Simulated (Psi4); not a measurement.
CrF2O2 (SMILES [O]=[Cr](=[O])([F])[F]), singlet, geometry from GFN2-xTB (such geometries of metal compounds can be far from the true shape).

The Psi4 input:
```
memory 2 GB

molecule mol {
0 1
  Cr    0.052098   -0.009182    0.017120
  O     1.235119   -0.334455   -0.927286
  O     0.502059    0.028293    1.498124
  F    -0.567081    1.486993   -0.393793
  F    -1.116006   -1.190364   -0.159271
}

set basis sto-3g
set reference rhf

energy('scf')
print_variables()
```

### Question
Give the nuclear repulsion energy at the level HF/STO-3G run with Psi4 1.11.

### Answer
355.1728 Eh

### Question
Predict the dipole moment from HF/STO-3G.

### Answer
0.85 D

### Question
Give the number of basis functions at the level HF/STO-3G.

### Answer
38
